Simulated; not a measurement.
Pa+, 90 electrons, occupied as [Rn] 5f1 6d1 7s1 7p1 (not the ground configuration).

All-electron calculation, scalar-relativistic Kohn-Sham, PBE, spin-polarised, spherical densities, finite nucleus; open shells are filled with parallel spins first (spin-orbit coupling, left out, can overturn this in heavy ions); Fermi nuclear charge, rms radius 5.6995 fm. Program: a radial shooting solver on a logarithmic mesh with Libxc functionals.

Energy parts (hartree):
part                       energy
total                 -27190.2063
kinetic                31795.0671
electron-nucleus      -68625.7212
Hartree                10102.4602
exchange-correlation    -462.0124

Orbitals (lengths in bohr, moments of r in powers of bohr):
| orbital | occ. | eigenvalue (hartree) | <r^2> | <r^4> |
|---|---|---|---|---|
| 1s up | 1 | -4149.049 | 0.0002701 | 2.077e-07 |
| 1s down | 1 | -4149.049 | 0.0002701 | 2.077e-07 |
| 2s up | 1 | -773.0136 | 0.004041 | 0.00002860 |
| 2s down | 1 | -773.0127 | 0.004041 | 0.00002860 |
| 2p up | 3 | -645.1236 | 0.003591 | 0.00002573 |
| 2p down | 3 | -645.1227 | 0.003591 | 0.00002573 |
| 3s up | 1 | -194.8023 | 0.02588 | 0.001010 |
| 3s down | 1 | -194.7987 | 0.02588 | 0.001010 |
| 3p up | 3 | -159.1758 | 0.02763 | 0.001194 |
| 3p down | 3 | -159.1720 | 0.02762 | 0.001194 |
| 3d up | 5 | -127.6313 | 0.02299 | 0.0009210 |
| 3d down | 5 | -127.6280 | 0.02299 | 0.0009209 |
| 4s up | 1 | -49.62883 | 0.1199 | 0.02055 |
| 4s down | 1 | -49.62572 | 0.1199 | 0.02055 |
| 4p up | 3 | -37.97775 | 0.1395 | 0.02840 |
| 4p down | 3 | -37.97500 | 0.1395 | 0.02840 |
| 4d up | 5 | -26.03748 | 0.1526 | 0.03591 |
| 4d down | 5 | -26.03443 | 0.1526 | 0.03590 |
| 4f up | 7 | -13.31792 | 0.1538 | 0.04252 |
| 4f down | 7 | -13.31366 | 0.1538 | 0.04248 |
| 5s up | 1 | -11.30715 | 0.5198 | 0.3788 |
| 5s down | 1 | -11.29343 | 0.5193 | 0.3779 |
| 5p up | 3 | -7.73022 | 0.6604 | 0.6230 |
| 5p down | 3 | -7.71251 | 0.6594 | 0.6210 |
| 5d up | 5 | -3.90761 | 0.9271 | 1.299 |
| 5d down | 5 | -3.88464 | 0.9246 | 1.292 |
| 6s up | 1 | -2.11054 | 2.480 | 8.756 |
| 6s down | 1 | -2.07510 | 2.468 | 8.654 |
| 6p up | 3 | -1.22823 | 3.689 | 20.02 |
| 6p down | 3 | -1.18774 | 3.648 | 19.51 |
| 5f up | 1 | -0.52232 | 2.580 | 13.90 |
| 5f down | 0 | -0.48747 | 2.506 | 12.83 |
| 7s up | 1 | -0.42732 | 14.20 | 288.3 |
| 6d up | 1 | -0.41176 | 8.599 | 120.0 |
| 7s down | 0 | -0.36435 | 13.78 | 271.5 |
| 6d down | 0 | -0.35786 | 8.258 | 109.6 |
| 7p up | 1 | -0.25816 | 23.38 | 792.6 |

The highest occupied level is 7p up at -7.025 eV. The configuration is held as typed, so some empty levels lie below it. Summed over all electrons, <r^2> = 95.22 bohr^2, which gives a Langevin (diamagnetic) susceptibility term of -75.4 x 10^-6 cm^3/mol. The spin density at the nucleus is 186.3 e/bohr^3 (1s 0.4, 2s -0.3, 3s -1.7, 4s 2.2, 5s -8.8, 6s -6.0, 7s 200.6). The density falls to 0.001 e/bohr^3 at r = 5.26 bohr. Spin moment in Bohr magnetons: 4.

Timing: the calculation behind this needed 0.28 s of wall time on one thread (processor not recorded).
